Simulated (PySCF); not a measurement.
(3E)-2-fluoropenta-1,3-diene (C₅H₇F), SMILES C=C(F)/C=C/C. Atoms are numbered in the order given.

```xyz
13

C     -0.8340    -2.2213     0.0000
C     -0.0689    -1.1248     0.0000
F      1.2639    -1.2547     0.0000
C     -0.5356     0.2514     0.0000
C      0.2790     1.3172     0.0000
C     -0.1702     2.7359     0.0000
H     -1.9195    -2.1269     0.0000
H     -0.3833    -3.2143     0.0000
H     -1.6224     0.3822     0.0000
H      1.3593     1.1341     0.0000
H      0.2179     3.2727    -0.8821
H     -1.2665     2.8214     0.0000
H      0.2179     3.2727     0.8821
```
Charge 0, spin multiplicity 1.

Coordinates come from a PBE0-D3(BJ)/def2-SVP optimisation. One conformer was computed; it need not be the lowest.

Two levels are set side by side: PBE/pcSseg-1 (PySCF) and PBE0/pcSseg-1 (PySCF). GIAO shifts against CFCl3 (¹⁹F), TMS (¹H), TMS (¹³C) at the same level; non-relativistic, no solvent, atoms listed together averaged. Differences are taken from unrounded values.

```
quantity              PBE0
------------------  ------
δ(¹³C) of C1 (ppm)    98.4
δ(¹³C) of C2 (ppm)   172.5
δ(¹⁹F) of F3 (ppm)  -121.4
δ(¹³C) of C4 (ppm)   132.2
δ(¹³C) of C5 (ppm)   139.6
δ(¹³C) of C6 (ppm)    23.0
δ(¹H) of H9 (ppm)     6.10
δ(¹H) of H10 (ppm)    6.52
```

Question: What does PBE give, and how far is it from PBE0? (An estimate is asked for; the answer gives what the named calculation found.)

Answer: 
| quantity | PBE | PBE minus PBE0 |
|---|---|---|
| δ(¹³C) of C1 (ppm) | 95.7 | -2.7 |
| δ(¹³C) of C2 (ppm) | 172.1 | -0.4 |
| δ(¹⁹F) of F3 (ppm) | -132.4 | -11.1 |
| δ(¹³C) of C4 (ppm) | 131.3 | -1.0 |
| δ(¹³C) of C5 (ppm) | 136.7 | -2.9 |
| δ(¹³C) of C6 (ppm) | 24.0 | 1.0 |
| δ(¹H) of H9 (ppm) | 6.04 | -0.06 |
| δ(¹H) of H10 (ppm) | 6.44 | -0.08 |

Rough cost on one machine, each run with all the roots and properties that it gave: PBE0 against PBE within a factor of 2.
